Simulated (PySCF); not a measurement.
C₂Si, SMILES [C]1[C][Si]1 (connectivity only; charge and spin as stated), neutral, multiplicity 1. Heavy atoms are numbered as in [Si:1]1[C:2][C:3]1.

Coordinates come from a ωB97X-D3(BJ)/def2-TZVP optimisation.

Computed with PBE0/def2-TZVPD run with PySCF.

Mulliken values depend strongly on the basis, most of all with diffuse functions as here. ESP charges are fitted to the potential on shells at 1.4 to 2.0 van der Waals radii. Atomic charges (e), one atom of each kind:

```json
[
 {"atom": "Si1", "Mulliken": "0.33", "ESP fit": "0.30", "IAO": "0.64", "meta-Löwdin": "0.54"},
 {"atom": "C2", "Mulliken": "-0.16", "ESP fit": "-0.15", "IAO": "-0.32", "meta-Löwdin": "-0.27"}
]
```
